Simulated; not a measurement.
Coupled-cluster diagnostics for Nb2S2⁺.

Geometry of the doublet (PBE-D4/def2-SVP):

Cartesian coordinates in Å:
```
Nb -0.288 0.976 0.759
Nb -0.370 -0.219 -1.195
S 1.716 0.488 -0.372
S -1.057 -1.245 0.808
```

In the def2 sets Nb takes a core potential; there is no spin–orbit coupling. Correlated methods freeze 10 core orbitals; core or outer-core shells of Nb are correlated, in sets that lack core-valence functions. In CCSD on the charge 1 quartet the largest single amplitude is 0.42, so its Hartree–Fock determinant may place the open shell otherwise than the density functionals do. The structure comes from a short search, and lower isomers may exist.

Geometry of the charge 1 quartet (PBE-D4/def2-SVP):

```xyz
4

Nb    0.688    0.115    1.148
Nb    0.107   -0.821   -1.058
S    -1.445   -0.731    0.691
S     0.650    1.438   -0.782
```

(1) Estimate the CCSD(T) correlation energy, the shares of MP2 and (T), T1 and the reference's ⟨S²⟩ for: charge 1, doublet, own geometry in def2-SVP; charge 1, quartet, own geometry in def2-SVP; and the rough time on 4 threads of Intel Xeon 6975P-C on a shared host.

## Answers

(1) 
| state | basis | correlation (eV) | MP2 share (%) | (T) share (%) | T1 | ⟨S²⟩ (pure) | wall time | remarks |
| --- | --- | --- | --- | --- | --- | --- | --- | --- |
| charge 1, doublet, own geometry | def2-SVP | -24.623 | 90.6 | 7.1 | 0.090 | 1.97 (0.75) | 21 s | large T1 (0.090), spin-contaminated (⟨S²⟩ 1.97) |
| charge 1, quartet, own geometry | def2-SVP | -23.602 | 90.4 | 7.0 | 0.105 | 4.24 (3.75) | 28 s | large T1 (0.105), spin-contaminated (⟨S²⟩ 4.24) |
Customary marks for T1 are 0.02 (closed shells), 0.045 (open shells) and about 0.05 (3d metals). T1 exceeds 0.02 in 2 of 2 rows and 0.045 in 2; the higher it lies, the less the single-reference result can be trusted.
